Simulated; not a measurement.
Yb3+, 67 electrons, occupied as [Xe] 4f13.

Calculated with a radial shooting solver on a logarithmic mesh with Libxc functionals: Dirac Kohn-Sham, PBEsol, spin-unpolarised, spherical densities, point nucleus; open shells fill j = l - 1/2 first.

Energy parts (Ry):
total: -28139.8781
kinetic: 31267.1644
electron-nucleus: -69734.3532
Hartree: 10905.6812
exchange-correlation: -578.3706

Orbitals (lengths in bohr, moments of r in powers of bohr; r(90%) holds 90 % of the orbital's charge):
[
 {"orbital": "1s1/2", "occ.": "2", "eigenvalue (Ry)": "-4496.524", "r(90%)": "0.0357", "<r^2>": "0.0005300"},
 {"orbital": "2s1/2", "occ.": "2", "eigenvalue (Ry)": "-763.4397", "r(90%)": "0.129", "<r^2>": "0.008154"},
 {"orbital": "2p1/2", "occ.": "2", "eigenvalue (Ry)": "-728.2907", "r(90%)": "0.114", "<r^2>": "0.005862"},
 {"orbital": "2p3/2", "occ.": "4", "eigenvalue (Ry)": "-651.3780", "r(90%)": "0.124", "<r^2>": "0.007074"},
 {"orbital": "3s1/2", "occ.": "2", "eigenvalue (Ry)": "-174.0115", "r(90%)": "0.318", "<r^2>": "0.05363"},
 {"orbital": "3p1/2", "occ.": "2", "eigenvalue (Ry)": "-158.5098", "r(90%)": "0.310", "<r^2>": "0.04948"},
 {"orbital": "3p3/2", "occ.": "4", "eigenvalue (Ry)": "-142.1886", "r(90%)": "0.329", "<r^2>": "0.05624"},
 {"orbital": "3d3/2", "occ.": "4", "eigenvalue (Ry)": "-115.8103", "r(90%)": "0.302", "<r^2>": "0.04404"},
 {"orbital": "3d5/2", "occ.": "6", "eigenvalue (Ry)": "-112.2440", "r(90%)": "0.307", "<r^2>": "0.04590"},
 {"orbital": "4s1/2", "occ.": "2", "eigenvalue (Ry)": "-36.22141", "r(90%)": "0.701", "<r^2>": "0.2687"},
 {"orbital": "4p1/2", "occ.": "2", "eigenvalue (Ry)": "-29.95122", "r(90%)": "0.721", "<r^2>": "0.2795"},
 {"orbital": "4p3/2", "occ.": "4", "eigenvalue (Ry)": "-26.24279", "r(90%)": "0.768", "<r^2>": "0.3170"},
 {"orbital": "4d3/2", "occ.": "4", "eigenvalue (Ry)": "-15.93106", "r(90%)": "0.831", "<r^2>": "0.3544"},
 {"orbital": "4d5/2", "occ.": "6", "eigenvalue (Ry)": "-15.25444", "r(90%)": "0.848", "<r^2>": "0.3691"},
 {"orbital": "4f5/2", "occ.": "6", "eigenvalue (Ry)": "-2.69984", "r(90%)": "1.24", "<r^2>": "0.6869"},
 {"orbital": "4f7/2", "occ.": "7", "eigenvalue (Ry)": "-2.59714", "r(90%)": "1.27", "<r^2>": "0.7156"},
 {"orbital": "5s1/2", "occ.": "2", "eigenvalue (Ry)": "-6.29662", "r(90%)": "1.71", "<r^2>": "1.584"},
 {"orbital": "5p1/2", "occ.": "2", "eigenvalue (Ry)": "-4.54858", "r(90%)": "1.93", "<r^2>": "1.975"},
 {"orbital": "5p3/2", "occ.": "4", "eigenvalue (Ry)": "-4.05721", "r(90%)": "2.08", "<r^2>": "2.285"}
]

The highest occupied level is 4f7/2 at -35.336 eV. Summed over all electrons, <r^2> = 32.32 bohr^2, which gives a Langevin (diamagnetic) susceptibility term of -25.6 x 10^-6 cm^3/mol. For comparison, the ionisation energy in NIST's Atomic Spectra Database is 43.61 eV (semi-empirical). In exact Kohn-Sham theory the highest level is minus the ionisation energy, but local and semilocal functionals leave it too shallow, through self-interaction and a potential that decays too fast; potentials with the right tail come closer.

Beside tabulated values, note that spin-unpolarised runs miss the spin-polarisation part of the exchange energy of open shells.

Timing: the calculation behind this took 0.22 s of wall time on one thread (processor not recorded).
